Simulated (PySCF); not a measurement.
Work out the structure from these simulated measurements.

Formula: C9H10N2.

| Item | Value |
| --- | --- |
| Dipole | 1.77 D [CAM-B3LYP/def2-SVPD] |
| Triplet | lowest triplet excitation (Tamm–Dancoff): 3.39 eV [TDA CAM-B3LYP/def2-SVPD] |
| 13C NMR | chemical shifts (computed TMS as zero) by class: 141.8 (1 C), 135.8 (1 C), 130.5 (1 C), 129.4 (1 C), 126.8 (1 C), 125.4 (1 C), 112.3 (1 C), 45.4 (1 C), 16.4 (1 C) ppm [GIAO PBE0/pcSseg-1] |
| 1H NMR | chemical shifts (computed TMS as zero) by class: 7.91 (1 H), 7.84 (1 H), 7.46 (1 H), 7.44 (1 H), 7.30 (1 H), 4.31 (2 H), 1.34 (3 H) ppm [GIAO PBE0/pcSseg-1] |
| Polarisability | 118.0 au [CAM-B3LYP/def2-SVPD] |
| UV, first state | lowest singlet excitation: 4.77 eV (260 nm, f = 0.089) [TDDFT CAM-B3LYP/def2-SVPD] |
| UV, strongest line | among the 10 lowest singlet transitions: S5 at 6.44 eV (192 nm, f = 0.557) [TDDFT CAM-B3LYP/def2-SVPD] |
| Couplings | largest of the computed one-bond spin–spin couplings (means over like bonds): 13C–1H +198.4, 13C–1H +168.6, 13C–1H +167.8, 13C–1H +167.3, 13C–1H +165.8, 13C–1H +142.2 (×2), 13C–1H +134.4 (×3) Hz [B3LYP/pcJ-1, spin–dipole term left out] |
| Rotational structure | rotational constants A, B, C: 2.147, 0.948, 0.699 GHz [PBE0-D3(BJ)/def2-SVP] |

Electronic properties: PySCF, gas phase, density fitting. Levels stand in brackets. NMR shifts are as computed; neighbouring signals can stand in another order in a measured spectrum. One conformer (not necessarily the lowest) at the PBE0-D3(BJ)/def2-SVP geometry, without solvent, vibrations or thermal averaging. NMR classes are plain means over equivalent atoms (diastereotopic ones count apart unless rotation or inversion swaps them), as if these changed places fast.

Task: What is the compound? Reason from the data.

Result: Numbering: `[CH3:1][CH2:2][n:3]1[n:4][cH:5][c:6]2[cH:7][cH:8][cH:9][cH:10][c:11]12`. Its formula, C9H10N2, gives 6 degrees of unsaturation: 2 rings and 4 π bonds in the structure found (Kekulé form). 9 carbons fall into 9 classes; from least to most shielded: ring-fusion aromatic carbon [C11] (141.8 ppm), aromatic CH next to a ring nitrogen [C5] (135.8 ppm), aromatic CH carbon [C9] (130.5 ppm), ring-fusion aromatic carbon [C6] (129.4 ppm), aromatic CH carbon [C7] (126.8 ppm), aromatic CH carbon [C8] (125.4 ppm), aromatic CH carbon [C10] (112.3 ppm), chain sp3 carbon bound to nitrogen [C2] (45.4 ppm), methyl carbon [C1] (16.4 ppm). Hydrogen classes from least to most shielded: 1 H on an aromatic CH next to a ring nitrogen, C5 (7.91 ppm), 1 H on an aromatic CH carbon, C7 (7.84 ppm), 1 H on an aromatic CH carbon, C9 (7.46 ppm), 1 H on an aromatic CH carbon, C10 (7.44 ppm), 1 H on an aromatic CH carbon, C8 (7.30 ppm), 2 H on an sp3 carbon bound to nitrogen, C2 (4.31 ppm), 3 H on a methyl carbon, C1 (1.34 ppm). The couplings run between: +198.4 Hz, aromatic CH next to a ring nitrogen [C5] and its hydrogen; +168.6 Hz, aromatic CH carbon [C10] and its hydrogen; +167.8 Hz, aromatic CH carbon [C7] and its hydrogen; +167.3 Hz, aromatic CH carbon [C8] and its hydrogen; +165.8 Hz, aromatic CH carbon [C9] and its hydrogen; +142.2 Hz, sp3 carbon bound to nitrogen [C2] and its hydrogen (with 1 like pair); +134.4 Hz, methyl carbon [C1] and its hydrogen (with 2 like pairs). The optimised geometry has point group C1 and is an asymmetric top. Structure: `CCn1ncc2ccccc21`. Computed isomers that give other values at the same levels: `CN(C)c1ccc(C#N)cc1` (rotational constant A: 3.476 GHz; this holds for the one conformer computed); `CCc1cccn2ccnc12` (rotational constant A: 1.669 GHz; this holds for the one conformer computed); `N#CC[C@@H]1C[C@]12CC[C@@H]2C#N` (rotational constant A: 2.044 GHz; this holds for the one conformer computed). The assignments are read from this structure; whether some other isomer fits the data as well wasn't checked.

Shape of the structure used: `[CH3:1][CH2:2][n:3]1[n:4][cH:5][c:6]2[cH:7][cH:8][cH:9][cH:10][c:11]12`: C1–C2–N3–N4 -90°.

Wall time of the runs with 21 atoms in the input: PBE0/pcSseg-1 NMR shielding, 33 s on 2 threads; TDDFT CAM-B3LYP/def2-SVPD, 68 s on 2 threads; B3LYP/pcJ-1 indirect spin-spin coupling, 86 s on 2 threads; PBE0-D3(BJ)/def2-SVP geometry optimisation (4 runs), 2 to 6.3 min each on 1 to 2 threads. They ran on various Arm Neoverse and Intel Xeon processors (where recorded). This isn't a like-for-like benchmark. Some hosts were shared, so the times are rough.
